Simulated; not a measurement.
The numbers below are computed, except where a source is named.
Question: Coherent X-ray form factor from a spherical all-electron density. Level of theory: Dirac Kohn-Sham, PBE, spin-unpolarised, spherical densities, finite nucleus; Fermi nuclear charge, rms radius of each element as measured or else 0.836 A^(1/3) + 0.57 fm (a radial shooting solver on a logarithmic mesh with Libxc functionals).

sin(theta)/lambda (1/angstrom),f0 (electrons)
0.05,72.729
0.1,71.929
0.15,70.637
0.2,68.911
0.25,66.826
0.3,64.466
0.4,59.256
0.5,53.901
0.6,48.841
0.8,40.349
1,33.908
1.25,27.729
1.5,22.953
2,16.890

The species is in the configuration that NIST lists as its ground one. Which atom or ion scatters so?

Answer: The actinium ion Ac16+, [Xe] 4f14 5d5. Extrapolating in s^2 from the first two rows gives f0(0) = 73.0, near the electron count 73; among species with that count, the fall with angle is slower the higher Z, and the table is that of Z = 89; from so few rows the species is fixed only to a neighbour or two.

The run behind this needed 0.17 s on one thread (processor not recorded).
